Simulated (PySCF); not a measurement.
Work out the structure from these simulated measurements.

Formula: C2H3BCl3N.

| Item | Value |
| --- | --- |
| 13C NMR | chemical shifts (computed TMS as zero) by class: 116.8 (1 C), 1.4 (1 C) ppm [GIAO PBE0/pcSseg-1] |
| Polarisability | 87.8 au [wB97X-D/def2-SVPD] |
| NMR, other nuclei | isotropic shieldings of nuclei other than C and H, by class: 98 (1 B), 43 (1 N), 803 (3 Cl) ppm [GIAO PBE0/pcSseg-1] |
| UV, first state | lowest singlet excitation: 5.94 eV (209 nm, f = 0.007 summed over 2 states within 0.01 eV) [TDDFT wB97X-D/def2-SVPD] |
| Rotational structure | rotational constants A, B, C: 1.532, 0.915, 0.915 GHz [PBE0-D3(BJ)/def2-SVP] |
| 1H NMR | chemical shifts (computed TMS as zero) by class: 2.39 (3 H) ppm [GIAO PBE0/pcSseg-1] |
| Triplet | lowest triplet excitation (Tamm–Dancoff): 5.85 eV [TDA wB97X-D/def2-SVPD] |

Electronic properties: PySCF, gas phase, density fitting. Levels stand in brackets. Isolated species at its PBE0-D3(BJ)/def2-SVP geometry, gas phase. NMR classes are plain means over equivalent atoms (diastereotopic ones count apart unless rotation or inversion swaps them), as if these changed places fast.

Problem. Give a SMILES that accounts for the data.

Solution. 2 carbons fall into 2 classes; from least to most shielded: carbon bonded to C and N (116.8 ppm), carbon bonded to C and 3 H (1.4 ppm). All hydrogens form one class (2.39 ppm): hydrogen on carbon. The other shieldings belong to: 98 ppm, boron bonded to 3 Cl and N; 43 ppm, nitrogen bonded to B and C; 803 ppm, chlorine bonded to B. By its constants the optimised geometry is a nearly prolate symmetric top. Structure: B(NCMe)Cl3, `CC#N->B(Cl)(Cl)Cl`. Computed isomers that give other values at the same levels: `C[N+]#[C-]->B(Cl)(Cl)Cl` (13C chemical shifts (computed TMS as zero) by class: 129.9 (1 C), 26.2 (1 C) ppm). The assignments are read from this structure; whether some other isomer fits the data as well wasn't checked.

Wall times with 10 atoms in the input: TDDFT wB97X-D/def2-SVPD, 27 s; PBE0/pcSseg-1 NMR shielding (2 runs), 17 to 54 s each; PBE0-D3(BJ)/def2-SVP geometry optimisation, 71 s. They ran on one thread of AMD EPYC or Arm Neoverse V2. The times give a sense of scale, and aren't a controlled comparison. The hosts were shared, so the times are rough.
